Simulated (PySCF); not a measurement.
Al(Me)(OH)2(PH3) (CH8AlO2P), SMILES P.[OH][Al]([OH])[CH3] (of its parts, which are bonded in the computed structure), neutral, multiplicity 1. Atoms are numbered in the order given.

```xyz
13

Al     0.0664     0.3028     0.6641
C      2.0067     0.3396     0.8705
H      2.4548    -0.6674     0.9351
H      2.3131     0.8825     1.7824
H      2.4844     0.8584     0.0211
O     -0.9892    -0.5908     1.6962
H     -0.6943    -1.1386     2.4275
O     -0.6901     1.6466    -0.1271
H     -1.6121     1.8541     0.0536
P     -0.2180    -0.8746    -1.6458
H      0.1217    -2.1498    -2.1836
H      0.3090    -0.0834    -2.6984
H     -1.5749    -0.8565    -2.0595
```
Charge 0, spin multiplicity 1.

Coordinates come from a r2SCAN-D4/def2-SVP optimisation. The structure was generated by enumeration; whether it is a known compound was not checked. The values are those of a single conformer.

Calculation: PBE/def2-TZVP run with PySCF.

Computed frontier levels, gap, dipole moment and polarisability:
The highest occupied level comes out as -6.15 eV and the lowest empty level is -0.89 eV. The orbital gap is 5.25 eV and the dipole moment is 2.70 D. The quadrupole, principal values (traceless, Buckingham form, about the centre of nuclear charge) comes out as -7.42, 0.02, 7.39 D·Å and the mean static polarisability is 75.5 bohr³ (11.18 Å³). The polarisability, principal values is 67.0, 73.0, 86.4 bohr³.
